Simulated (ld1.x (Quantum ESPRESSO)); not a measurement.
LDA (PZ) RRKJ dataset for potassium (K), fully relativistic all-electron reference.

| Quantity | Value |
| --- | --- |
| Element | potassium (K) |
| Generator | ld1.x (Quantum ESPRESSO) 7.5 |
| Type | norm-conserving RRKJ (Kleinman–Bylander form) |
| Functional | LDA (PZ) |
| Relativity | fully relativistic |
| Frozen core | [Ne] |
| Valence charge | 9 |
| Reference configuration | 3s2 3p6 3d0 4s0 4p0 (charge +1) |
| Partial waves | 3s (bound): rc 1.35 bohr; 3p (bound): rc 1.55 bohr; 3d (bound, empty): rc 4.10 bohr |
| Local potential | all-electron potential smoothed inside 1.25 bohr (lloc = -1) |
| Core correction | Bessel-smoothed model core inside 0.65 bohr |
| rho0 | 0.001 |

Open shells are filled in proportion to 2j + 1 (rel_dist='average').

All-electron outer shells of the reference configuration (LDA (PZ), scalar-relativistic, ld1.x):

```json
{"shell": "2p", "level (eV)": "-286.25", "outermost node (bohr)": "–", "outermost maximum (bohr)": "0.26"}
{"shell": "3s", "level (eV)": "-41.36", "outermost node (bohr)": "0.48", "outermost maximum (bohr)": "1.07"}
{"shell": "3p", "level (eV)": "-24.97", "outermost node (bohr)": "0.45", "outermost maximum (bohr)": "1.15"}
{"shell": "4s", "level (eV)": "-6.13", "outermost node (bohr)": "1.56", "outermost maximum (bohr)": "3.42"}
{"shell": "3d", "level (eV)": "-3.89", "outermost node (bohr)": "–", "outermost maximum (bohr)": "1.79"}
{"shell": "4p", "level (eV)": "-3.64", "outermost node (bohr)": "1.81", "outermost maximum (bohr)": "4.40"}
```

Does the generator finish with these settings?

Yes, a potential is produced.

Tests: 3s2 3p6 3d0 4s1 4p0; 3s2 3p6 3d0 4s0.5 4p0; 3s2 3p6 3d0 4s0 4p1; 3s1 3p6 3d0 4s1 4p0; 3s2 3p5 3d0 4s1 4p0; 3s2 3p6 3d0.5 4s0.5 4p0; 3s2 3p6 3d1 4s0 4p0. Which has the largest error in its energy relative to the reference configuration, and how large is it?

3s1 3p6 3d0 4s1 4p0, with +60 meV (all-electron minus pseudo) on +37.42 eV.

A Bessel basis up to 400 Ry misses an occupied level by 0.03 Ry, so cutoffs and ghosts were not judged.

Time and hardware: the calculation behind this took 1.6 s on one thread (processor not recorded).
